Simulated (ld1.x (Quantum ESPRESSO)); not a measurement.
## Cs (Z = 55): excitation energies, all-electron against PAW

caesium, PAW, made with ld1.x (Quantum ESPRESSO) 7.5 (PBE, scalar-relativistic). Core [Kr] 4d10, reference 5s2 5p6 5d0 6s1 6p0. Waves: 5s (bound): rcut 2.50, rcutus 3.05 bohr; 6s (bound): rcut 2.50, rcutus 3.05 bohr; 5p (bound): rcut 2.90, rcutus 3.35 bohr; 6p (bound, empty): rcut 2.90, rcutus 3.35 bohr; 5d (bound, empty): rcut 3.95, rcutus 4.55 bohr; 5d channel at 1 Ry: rcut 3.95, rcutus 4.55 bohr. Local part: all-electron potential smoothed inside 3.05 bohr (lloc = -1). Core correction: Bessel-smoothed model core inside 2.55 bohr. Augmentation charge: PSQ, inside the norm-conserving radii.

Energies are relative to the spin-unpolarised reference configuration 5s2 5p6 5d0 6s1 6p0; without spin polarisation the order of configurations can differ from experiment. The frozen-core shift is the all-electron ΔE with the core orbitals held at their reference shape minus the fully relaxed ΔE.

Its overlap operator is not positive definite in a basis up to 400 Ry (lowest eigenvalue p -1.33), so the file is unfit for use: the generalised eigenproblem breaks down once the basis is large enough, and its test numbers describe a broken file.

| valence configuration | charge | ΔE all-electron (eV) | error AE − PS (meV) | frozen-core shift (meV) |
| --- | --- | --- | --- | --- |
| 5s2 5p6 5d0 6s0 6p0 | +1 | 3.864 | -1.8 | +0.2 |
| 5s2 5p6 5d0 6s0.5 6p0 | +0.5 | 1.471 | -0.2 | +0.1 |
| 5s2 5p6 5d0 6s0 6p1 | 0 | 1.371 | +0.4 | 0.0 |
| 5s2 5p5 5d0 6s1 6p0 | +1 | 17.865 | -318 | +11 |
| 5s2 5p6 5d1 6s0 6p0 | 0 | 1.672 | -3.2 | +1.1 |
| 5s1 5p6 5d0 6s1 6p0 | +1 | 31.683 | -101 | +26 |
| 5s2 5p6 5d0.5 6s0.5 6p0 | 0 | 0.843 | -1.1 | +0.6 |

Levels in the configuration 5s2 5p6 5d0 6s0.5 6p0:

| level | all-electron (eV) | pseudo (eV) |
| --- | --- | --- |
| 5s | -29.159 | -29.165 |
| 5p | -15.927 | -15.941 |
| 6s | -3.834 | -3.835 |

The ghost test of this file was not conclusive.

Timing: the calculation behind this took 3.2 s of wall time on one thread (processor not recorded).
